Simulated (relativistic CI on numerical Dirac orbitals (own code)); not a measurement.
Electric-dipole lines of Rg LXXV

Calculated at this level of theory: Dirac-Coulomb-Breit CI, separate exchange-only KLI orbitals for each configuration, model QED (radiative potential, 1s self-energy scaled to tabulated hydrogen-like ionisation energies up to Z = 110 and extrapolated), unscaled Slater integrals (own radial code, finite nucleus).

Configuration list (outside the closed core [Ar] 3d10): 4s2 4p6 4d, 4s2 4p6 4f, 4s2 4p5 4d2, 4s2 4p5 4d 4f, 4s 4p6 4d2, 4s 4p6 4d 4f, 4s2 4p6 5s, 4s2 4p6 5p, 4p6 4d3, 4p5 4d4, 4p5 4d3 4f, 4s 4p6 4f2, 4s 4p5 4f3, 4p6 4f3. Double excitations out of closed p, d and f shells are left out; levels of such configurations are missing from the list, as are those of other unlisted configurations, and high levels can miss mixing partners.

```tsv
λ vac (nm)	Lower	Upper	A (s⁻¹)	log gf	S velocity/length
1.0174	4s2 4p6 4d 2D_3/2 [1]	4s2 4p5 4d2 2D°_3/2 [110]	6.69e+13	0.62	0.90
1.0198	4s2 4p6 4f 2F°_7/2 [24]	4s2 4p5 4d 4f 2D_5/2 [157]	4.17e+13	0.59	0.85
1.0215	4s2 4p6 4d 2D_5/2 [2]	4s2 4p5 4d2 2P°_3/2 [118]	4.31e+13	0.43	0.93
1.0239	4s2 4p6 4d 2D_3/2 [1]	4s2 4p5 4d2 2P°_1/2 [109]	3.20e+13	0.00	0.94
1.0240	4s2 4p6 4d 2D_5/2 [2]	4s2 4p5 4d2 2F°_7/2 [117]	4.31e+13	0.73	0.91
1.0245	4s2 4p6 4f 2F°_7/2 [24]	4s2 4p5 4d 4f 2G_9/2 [156]	3.75e+13	0.77	0.91
1.0270	4s2 4p6 4d 2D_5/2 [2]	4s2 4p5 4d2 2D°_5/2 [116]	4.38e+13	0.62	0.89
1.0272	4s2 4p6 4f 2F°_7/2 [24]	4s2 4p5 4d 4f 2F_7/2 [155]	3.90e+13	0.69	0.89
1.0529	4s2 4p6 4d 2D_3/2 [1]	4s2 4p5 4d2 4G°_5/2 [108]	1.11e+13	0.04	0.90
1.1059	4s2 4p5 4d 4f 2I_11/2 [35]	4s 4p6 4d 4f 4H°_9/2 [182]	2.87e+13	0.72	0.95
1.1060	4s2 4p5 4d2 4F°_5/2 [5]	4s 4p6 4d2 4F_5/2 [120]	1.36e+13	0.18	0.93
1.1065	4s2 4p5 4d2 2H°_11/2 [13]	4s 4p6 4d2 2G_9/2 [131]	2.76e+13	0.70	1.01
1.1073	4s2 4p5 4d2 2G°_7/2 [6]	4s 4p6 4d2 4F_5/2 [120]	3.15e+13	0.54	0.99
1.1078	4s2 4p5 4d2 4D°_3/2 [3]	4s 4p6 4d2 4F_3/2 [119]	1.93e+13	0.15	0.93
1.1111	4s2 4p5 4d2 2P°_3/2 [7]	4s 4p6 4d2 4P_1/2 [121]	4.56e+13	0.23	0.96
1.1111	4s2 4p5 4d2 4G°_9/2 [9]	4s 4p6 4d2 4F_7/2 [127]	2.74e+13	0.61	1.00
1.1111	4s2 4p5 4d2 4F°_7/2 [10]	4s 4p6 4d2 4F_5/2 [128]	2.08e+13	0.36	0.98
1.1116	4s2 4p5 4d2 4G°_11/2 [25]	4s 4p6 4d2 4F_9/2 [143]	2.71e+13	0.70	1.01
2.3136	4s2 4p6 4d 2D_3/2 [1]	4s2 4p6 4f 2F°_5/2 [23]	8.24e+12	0.60	0.88
2.3764	4s2 4p5 4d2 4F°_5/2 [5]	4s2 4p5 4d 4f 4G_7/2 [45]	2.83e+12	0.28	0.94
2.3929	4s2 4p5 4d2 2G°_7/2 [6]	4s2 4p5 4d 4f 2H_9/2 [44]	3.56e+12	0.49	0.99
2.4234	4s2 4p5 4d2 2H°_11/2 [13]	4s2 4p5 4d 4f 2I_13/2 [73]	2.86e+12	0.55	0.95
2.4249	4s2 4p5 4d2 4G°_9/2 [9]	4s2 4p5 4d 4f 4H_11/2 [68]	1.85e+12	0.29	0.98
2.4468	4s2 4p6 4d 2D_5/2 [2]	4s2 4p5 4d2 2D°_5/2 [33]	7.17e+12	0.59	0.76
2.4470	4s2 4p6 4d 2D_3/2 [1]	4s2 4p5 4d2 2P°_1/2 [22]	6.02e+12	0.03	0.83
2.4646	4s2 4p6 4d 2D_5/2 [2]	4s2 4p5 4d2 2P°_3/2 [32]	5.32e+12	0.29	0.85
2.4886	4s2 4p6 4d 2D_3/2 [1]	4s2 4p5 4d2 2D°_3/2 [21]	5.27e+12	0.29	0.76
2.5444	4s2 4p6 4d 2D_5/2 [2]	4s2 4p5 4d2 2F°_7/2 [31]	3.23e+12	0.40	0.81
2.5906	4s2 4p6 4f 2F°_5/2 [23]	4s2 4p5 4d 4f 2G_7/2 [87]	6.80e+12	0.74	0.89
2.9735	4s2 4p5 4d2 4G°_11/2 [25]	4s2 4p5 4d 4f 4H_13/2 [94]	2.09e+12	0.59	0.98
```

Terms are leading LS components. Brackets give the number of a level in order of energy, since labels repeat. The list gives strong lines, with weight on those to low levels, among the lowest 200 of 2140 levels, so that lines to higher ones, which can be the strongest, are missing. Levels whose partners in the same complex of configurations lie outside the list can be far off, and so can their lines. Rates are taken at the computed energies, electric ones in the length gauge. A velocity-to-length ratio far from 1 marks an uncertain rate.

At this charge energies of transitions that change n are usually good to better than 1 %, and those within a shell (Δn = 0) to a few per cent.

LS names give the leading component of a level, which can be under half, so a name can repeat, a term be missing and a line seem to break the LS rules.

Time and hardware: the calculation behind this took 1.1 s of wall time on one thread of Intel Xeon 6975P-C (Granite Rapids). The host was shared with other jobs.
